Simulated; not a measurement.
Reactions of `CBCC`.

Computed with an electronic-structure code on PBE0-D4/def2-TZVP structures; ΔE is electronic, products minus reactants. CCSD(T)/CBS adds triple-zeta CCSD(T) − MP2 to the extrapolated MP2 energy (def2 sets, frozen cores). This one scheme is used for every species. Double bonds are as drawn, so ΔE can hold a change between cis and trans. Functionals use def2-TZVPP. B3LYP here is the variant with VWN-RPA as its local correlation; programs differ in this. Elements past krypton have def2 core potentials. For Br, Ge, Te outer-core shells are correlated without core-valence functions, which leaves a few kJ/mol of doubt a bond. Scalar relativity is left out up to krypton. Each species was taken in one conformer, which may not be the lowest.

```csv
reaction,B3LYP-D4 (kcal/mol),r2SCAN-D4 (kcal/mol),MP2/CBS(def2) (kcal/mol),CCSD(T)/CBS(def2) (kcal/mol)
`CBCC` + H₂Te → `CB[TeH]` + `CC`,-17.9,-18.8,-20.9,-19.4
`CBCC` + `N[SiH3]` → `CCBN[SiH3]` + CH₄,-33.0,-32.1,-32.7,-32.5
`CBCC` + `CC` → `CCBCC` + CH₄,0.5,0.6,0.2,0.3
`CBCC` + `[SiH3][AlH][Br]` → `[CH3][Al]([SiH3])[Br]` + `CBC`,-14.2,-15.2,-14.8,-14.0
`CBCC` + `C/N=[CH]\[GeH3]` → `CC[BH][GeH3]` + `C/C=N/C`,2.1,2.2,2.3,1.8
```

Largest T1 diagnostic: 0.013, for `CB[TeH]`.

Wall times of runs on species here (3 to 16 atoms): PBE0-D4/def2-TZVPP single point (14 runs), 0.25 to 14 s each; CCSD(T)/def2-TZVPP single point (14 runs), 0.55 s to 20 min each. They ran on 2 to 4 threads of various AMD EPYC, Arm Neoverse and Intel Xeon processors (where recorded). Some hosts were shared, and the program was a development build.
